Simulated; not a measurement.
Compare A (`BN[SiH2]NC`) with its isomer B (`CN[SiH2]BN`).

Isolated molecules relaxed with PBE0-D4/def2-TZVP; ΔE leaves out vibrations. CBS: MP2 limit from def2 TZ/QZ plus the TZ coupled-cluster correction, frozen cores. DFT in def2-TZVPP. B3LYP here is the variant with VWN-RPA as its local correlation; programs differ in this. Each species was taken in one conformer, which may not be the lowest.

A:

```xyz
14

B     0.6246   -1.9840    1.3067
N     1.0500   -0.7056    0.9346
Si    0.9134    0.0270   -0.6489
N    -0.1838    1.3261   -0.7577
C    -1.6124    1.2191   -0.5604
H     0.1231   -2.6929    0.4806
H     0.7624   -2.3539    2.4389
H     1.4578   -0.1354    1.6638
H     0.4845   -1.0917   -1.5205
H     2.2305    0.5991   -1.0298
H     0.1691    2.2683   -0.7592
H    -1.9258    0.1828   -0.7103
H    -1.9320    1.5126    0.4467
H    -2.1616    1.8285   -1.2843
```

B:

Z-matrix (Å, degrees):
```
C
N 1 1.450
H 1 1.099 2 113.9
H 1 1.093 2 109.2 3 -120.1
H 1 1.094 2 110.9 3 122.0
Si 2 1.739 1 122.1 3 75.3
H 2 1.010 1 111.8 3 -66.7
B 6 2.016 2 107.1 1 164.4
H 6 1.494 2 105.6 1 44.7
H 6 1.501 2 113.8 1 -70.2
N 8 1.386 6 116.4 2 -17.1
H 8 1.199 6 125.3 2 163.5
H 11 1.007 8 124.0 6 -178.8
H 11 1.009 8 121.9 6 -1.4
```

(1) Which isomer does CCSD(T)/CBS put lower? Give the gap. (Best estimate.)

(2) Give E(B) − E(A) in kJ/mol with MP2/def2-TZVPP, B3LYP-D4, HF/def2-TZVPP, CCSD/def2-TZVPP, PBE-D4, PBE0-D4, ωB97M-V. (An estimate is asked.)

Largest T1 diagnostic: 0.012.

Answers

(1) Computed: A, by 78.4 kJ/mol.

(2) The program gave: MP2/def2-TZVPP 84.0, B3LYP-D4 75.9, HF/def2-TZVPP 94.9, CCSD/def2-TZVPP 79.1, PBE-D4 59.0, PBE0-D4 66.0, ωB97M-V 78.6. None reverses the order clearly.

In def2-TZVPP, CCSD(T) changes the Hartree–Fock value by −18.0 kJ/mol (the triples alone add −2.3 kJ/mol) and MP2 changes it by −10.9 kJ/mol. From PBE to PBE0 (25 % exact exchange), in def2-TZVPP and without D4, E(B) − E(A) moves by +7.0 kJ/mol.

Wall-clock times of runs on species here (14 atoms): PBE-D4/def2-TZVPP single point (2 runs), 2.1 to 3 s each; PBE0-D4/def2-TZVPP single point (2 runs), 2.4 to 3.5 s each; B97M-V/def2-TZVPP single point, 5.5 s; wB97M-V/def2-TZVPP single point (2 runs), 8 to 13 s each; PBE0-D4/def2-TZVP vibrational analysis, 2.5 min; CCSD(T)/def2-TZVPP single point (2 runs), 2.4 to 4.5 min each. They ran on 4 threads of Arm Neoverse V2 or Intel Xeon Platinum 8488C. The hosts were shared with other jobs. The program was a development build.
